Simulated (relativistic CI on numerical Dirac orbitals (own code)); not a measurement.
**Level scheme of Sg XXXV**

These numbers are calculated, not measured: Dirac-Coulomb-Breit CI, separate exchange-only KLI orbitals for each configuration, QED by a radiative potential, unscaled Slater integrals (own radial code, finite nucleus).

Configuration list (outside the closed core [Kr] 4d10 4f14): 5s²5p⁶5d⁴, 5s²5p⁶5d³5f, 5s²5p⁵5d⁵, 5s²5p⁶5d³5g, 5s²5p⁶5d³6s, 5s5p⁶5d⁵, 5s²5p⁶5d²5f6s, 5s²5p⁶5d³6p, 5s5p⁶5d⁴5f, 5s²5p⁶5d²6s6p, 5s²5p⁶5d³6d, 5s²5p⁶5d²6s², 5s²5p⁶5d5f6s², 5s²5p⁶5d5g6s², 5s²5p⁶5d6s²6p, 5p⁶5d⁶, 5p⁵5d⁷. Double excitations out of closed p, d and f shells are left out; levels of such configurations are missing from the list, as are those of other unlisted configurations, and high levels can miss mixing partners.

The lowest level is 5s²5p⁶5d⁴ ³P0, with 61 % of that term; Hund's rules for 5s²5p⁶5d⁴ give ⁵D with J = 0, of which the calculation keeps J, while another term leads.

```
No.  Configuration  Term  J  E (cm⁻¹)   %          jj configuration (%)
  1      5s²5p⁶5d⁴    ³P  0         0  61                  5d3/2^4 (99)
  2      5s²5p⁶5d⁴    ⁵D  1    201550  56            5d3/2^3 5d5/2 (99)
  3      5s²5p⁶5d⁴    ³F  4    234608  28            5d3/2^3 5d5/2 (99)
  4      5s²5p⁶5d⁴    ⁵D  2    240835  29            5d3/2^3 5d5/2 (97)
  5      5s²5p⁶5d⁴    ³F  3    248660  31            5d3/2^3 5d5/2 (98)
  6      5s²5p⁶5d⁴    ⁵D  0    425439  67          5d3/2^2 5d5/2^2 (99)
  7      5s²5p⁶5d⁴    ⁵D  2    425657  57          5d3/2^2 5d5/2^2 (98)
  8      5s²5p⁶5d⁴    ³H  4    435419  40          5d3/2^2 5d5/2^2 (99)
  9      5s²5p⁶5d⁴    ⁵D  3    438139  48          5d3/2^2 5d5/2^2 (97)
 10      5s²5p⁶5d⁴    ³H  5    450342  66         5d3/2^2 5d5/2^2 (100)
 11      5s²5p⁶5d⁴    ³D  1    459959  44          5d3/2^2 5d5/2^2 (98)
 12      5s²5p⁶5d⁴    ¹I  6    460031  55         5d3/2^2 5d5/2^2 (100)
 13      5s²5p⁶5d⁴    ³F  3    467906  45          5d3/2^2 5d5/2^2 (99)
 14      5s²5p⁶5d⁴    ³G  4    472131  52          5d3/2^2 5d5/2^2 (99)
 15      5s²5p⁶5d⁴    ³F  2    474512  34          5d3/2^2 5d5/2^2 (99)
 16      5s²5p⁶5d⁴    ³F  2    506075  53          5d3/2^2 5d5/2^2 (99)
 17      5s²5p⁶5d⁴    ³F  4    518599  65          5d3/2^2 5d5/2^2 (99)
 18      5s²5p⁶5d⁴    ¹D  2    549363  48          5d3/2^2 5d5/2^2 (97)
 19      5s²5p⁶5d⁴    ¹S  0    590937  51          5d3/2^2 5d5/2^2 (93)
 20      5s²5p⁶5d⁴    ⁵D  4    660062  41            5d3/2 5d5/2^3 (98)
 21      5s²5p⁶5d⁴    ³F  3    662132  40            5d3/2 5d5/2^3 (98)
 22      5s²5p⁶5d⁴    ³D  1    674162  46            5d3/2 5d5/2^3 (99)
 23      5s²5p⁶5d⁴    ³G  5    680632  66           5d3/2 5d5/2^3 (100)
 24      5s²5p⁶5d⁴    ³H  6    683748  55           5d3/2 5d5/2^3 (100)
 25      5s²5p⁶5d⁴    ³F  2    698309  45            5d3/2 5d5/2^3 (98)
 26      5s²5p⁶5d⁴    ³D  3    703941  36            5d3/2 5d5/2^3 (99)
 27      5s²5p⁶5d⁴    ¹S  0    720855  70            5d3/2 5d5/2^3 (91)
 28      5s²5p⁶5d⁴    ³P  1    738191  87            5d3/2 5d5/2^3 (99)
 29      5s²5p⁶5d⁴    ³F  3    739846  63           5d3/2 5d5/2^3 (100)
 30      5s²5p⁶5d⁴    ¹G  4    743123  63            5d3/2 5d5/2^3 (99)
 31      5s²5p⁶5d⁴    ¹D  2    749937  56            5d3/2 5d5/2^3 (95)
 32      5s²5p⁶5d⁴    ³F  4    910467  46                  5d5/2^4 (99)
 33      5s²5p⁶5d⁴    ¹D  2    932744  30                  5d5/2^4 (97)
 34      5s²5p⁶5d⁴    ³P  0    993514  56                  5d5/2^4 (96)
 35     5p⁵5d⁵(4P)   ⁵D°  4   1378161  30            5p3/2^3 5d5/2 (94)
 36     5p⁵5d⁵(2D)   ³P°  2   1396807  24            5p3/2^3 5d5/2 (96)
 37     5p⁵5d⁵(2D)   ³D°  3   1427647  29            5p3/2^3 5d5/2 (94)
 38     5p⁵5d⁵(2F)   ³D°  1   1469828  31            5p3/2^3 5d5/2 (76)
 39     5p⁵5d⁵(6S)   ⁷P°  4   1566328  37  5p3/2^3 5d3/2^3 5d5/2^2 (90)
 40      5s²5p⁵5d⁵   ⁵P°  3   1589564  22  5p3/2^3 5d3/2^3 5d5/2^2 (95)
 41     5p⁵5d⁵(4D)   ⁵F°  5   1593109  34  5p3/2^3 5d3/2^3 5d5/2^2 (97)
 42     5p⁵5d⁵(4D)   ⁵P°  2   1595271  20  5p3/2^3 5d3/2^3 5d5/2^2 (93)
 43     5p⁵5d⁵(2G)   ³H°  6   1598378  36  5p3/2^3 5d3/2^3 5d5/2^2 (96)
 44     5p⁵5d⁵(4D)   ⁵P°  1   1602252  34  5p3/2^3 5d3/2^3 5d5/2^2 (96)
 45     5p⁵5d⁵(4P)   ⁵D°  3   1604538  26  5p3/2^3 5d3/2^3 5d5/2^2 (93)
```

Energies count from the lowest computed level; ° marks odd parity. Percentages are summed over parent terms; the parents shown are those of the largest component, closed shells are left out there. Filled j subshells are mostly left out of the jj labels.

The mean weight of the leading LS term, summed over parents, in these 45 levels is 46 %, and that of the leading jj configuration (from the same eigenvectors) 97 %, so jj coupling describes them better and the LS labels are nominal.

At this charge energies of transitions that change n are usually good to better than 1 %, and those within a shell (Δn = 0) to a few per cent. Terms inside the open d or f shell come out 10 to 20 % too wide with unscaled integrals.

LS names give the leading component of a level, which can be under half, so a name can repeat, a term be missing and a line seem to break the LS rules.

Timing: the run behind this took 3.8 s on one thread of Arm Neoverse N1. The host was shared with other jobs, which can slow a run.
